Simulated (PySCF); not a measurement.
**TDDFT excited states: C4OPtS3**

Species: Pt(CS)3(CO), C₄OPtS₃ (singlet state).
SMILES: `[O+]#[C-]->[Pt](<-[C-]#[S+])(<-[C-]#[S+])<-[C-]#[S+]`

Computed with TDDFT wB97X-D/def2-SVPD, vertical, gas phase, core orbitals frozen in the response, def2 core potentials past Kr (PySCF). Isolated species at its PBE0-D3(BJ)/def2-SVP geometry, gas phase. Spin–orbit coupling is left out.

| state | λ (nm) | E (eV) | f | \|μ\| (D) | main configurations (H = HOMO, L = LUMO) |
| --- | --- | --- | --- | --- | --- |
| S1 | 361.4 | 3.43 | 0.0009 | 0.27 | H-2→L (64%), H→L+1/L+2 (≥12%), H-1→L+1/L+2 (≥10%) |
| S2 | 359.5 | 3.45 | 0.013 | 0.98 | H→L (73%), H-2→L+1/L+2 (≥11%) |
| S3 | 356.5 | 3.48 | 0.011 | 0.90 | H-1→L (73%), H-2→L+1/L+2 (≥12%) |
| S4 | 351.1 | 3.53 | 0.0000 | 0.04 | H→L+1/L+2 (≥48%), H-2→L (24%), H-1→L+1/L+2 (≥14%) |
| S5 | 348.9 | 3.55 | 0.0001 | 0.09 | H→L+3 (36%), H→L+1/L+2 (≥25%), H-1→L+1/L+2 (≥23%) |
| S6 | 346.8 | 3.58 | 0.0002 | 0.12 | H-1→L+1/L+2 (≥40%), H-1→L+3 (36%), H→L+1/L+2 (≥11%) |
| S7 | 326.1 | 3.80 | 0.0024 | 0.41 | H→L+1/L+2 (≥48%), H-1→L+1/L+2 (≥22%), H-2→L+3 (10%) |
| S8 | 324.5 | 3.82 | 0.0021 | 0.38 | H→L+3 (37%), H-1→L+1/L+2 (≥27%) |
| S9 | 323.7 | 3.83 | 0.0026 | 0.42 | H-1→L+1/L+2 (≥38%), H-1→L+3 (33%) |

Triplets (Tamm–Dancoff): T1 3.00 eV, H→L (94%); T2 3.04 eV, H-1→L (93%); T3 3.32 eV, H→L+1/L+2 (≥36%), H-2→L+3 (20%), H-1→L+1/L+2 (≥16%); T4 3.32 eV, H-2→L (64%), H→L+1/L+2 (≥17%).

The lowest singlet lies at 3.43 eV (361 nm, ultraviolet) and is very weak; its leading configuration is HOMO-2→LUMO (64%). The most intense listed level is S2 at 3.45 eV (359 nm, f = 0.013), 0.02 eV above S1. S8/S9 lie within about 0.01 eV of each other. For S1 the Löwdin share of platinum is 41% in HOMO-2 and at most 15% in LUMO; for S2 the Löwdin share of platinum is 37% in HOMO and at most 15% in LUMO. Weighted by f, the mean energy of these states is 3.54 eV. Orbital energies (eV): HOMO-3 -10.80, HOMO-2 -8.73, HOMO-1 -8.54, HOMO -8.50, LUMO -0.88, LUMO+1 -0.49, LUMO+2 -0.48. Of the 9 states listed, 2 reach f = 0.01 and 3 stay under 0.0005. No computed singlet lies in the visible range (380 to 750 nm); the lowest, at 361 nm, stands 0.17 eV above its violet end (3.26 eV); a Tamm–Dancoff triplet lies at 413 nm, without intensity as long as spin–orbit coupling is left out. All these states lie below the vertical ionisation energy of 8.28 eV (ΔSCF). Orbitals of the list HOMO-3 to LUMO+2 that lie within 0.01 eV of each other are written together with a slash and their weights summed (≥ marks a lower bound); for degenerate orbitals outside that list single weights are arbitrary. Singlets were solved by full linear response, triplets in the Tamm–Dancoff approximation. The highest level found (3.92 eV, f 0.0025 so far) is left out, since the window may have cut off a degenerate partner.

The run took 18 min wall, 14 min CPU (with the writing of density and orbital grids) on one thread, Intel Xeon at 2.50 GHz (x86_64) (shared host), and the process peaked at 1.3 GiB of memory.
